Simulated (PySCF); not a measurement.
Species: GeH11N3OSi3.
Cartesian coordinates in Å at the PBE0-D3(BJ)/def2-SVP level; atoms count from 1:
```xyz
19
GeH11N3OSi3 angstrom
Ge     3.706    0.651    0.211
O      1.977    0.441    0.566
Si     0.604    0.149   -0.311
N     -0.567    1.356    0.113
Si    -2.288    1.181    0.017
N     -2.556   -0.487   -0.397
Si    -1.668   -1.900    0.099
N     -0.004   -1.416    0.126
H      4.346   -0.743    0.066
H      4.293    1.403    1.414
H      3.863    1.461   -1.089
H      0.966    0.213   -1.759
H     -0.189    2.163    0.603
H     -2.952    1.988   -1.057
H     -2.887    1.617    1.320
H     -3.304   -0.657   -1.062
H     -2.042   -2.433    1.449
H     -1.995   -2.971   -0.896
H      0.663   -2.010    0.611
```

The closed-shell ground state was solved at several levels (PySCF, density fitting, gas phase). The calculation is non-relativistic and has no spin–orbit coupling, an omission that weighs most on germanium.

```
            level  basis functions  total energy (Eh)  HOMO (eV)  LUMO (eV)  gap (eV)  dipole (D)
    PBE0/pcSseg-1              236         -3190.6260      -7.18       0.23      7.41        1.28
wB97X-D/def2-SVPD              281         -3191.0823      -9.11       1.60     10.71        1.30
```

(1) Estimate the row for wB97X-D/pcSseg-1, a basis of 236 functions; the other rows only guide the guess.

(2) Over all these levels, which gives the widest orbital gap and which the narrowest?

(3) How far do the dipole and the HOMO energy spread over the levels?

## Answers

(1) Total energy -3191.5098 Eh, HOMO -9.07 eV, LUMO 2.02 eV, gap 11.09 eV, dipole 1.29 D.

(2) wB97X-D/pcSseg-1 (range-separated hybrid) has the widest, 11.09 eV, and PBE0/pcSseg-1 (global hybrid, 25 % exact exchange) the narrowest, 7.41 eV. The two share the basis. From the narrowest to the widest the HOMO moves by -1.89 eV and the LUMO by +1.79 eV.

(3) The dipole runs from 1.28 to 1.30 D (mean 1.29 D) and the HOMO from -9.11 to -7.18 eV.

One conformer stands for the species.

The pairwise dispersion term of wB97X-D wasn't added to the energies; at a given geometry it leaves orbitals and properties as they are.

Wall-clock times with 19 atoms in the input: PBE0/pcSseg-1 NMR shielding, 1.7 min; wB97X-D/pcSseg-1 NMR shielding, 2.2 min; TDDFT wB97X-D/def2-SVPD, 14 min. They ran on one thread of Arm Neoverse N1. The times give a sense of scale, and aren't a controlled comparison. The hosts were shared, so the times are rough.
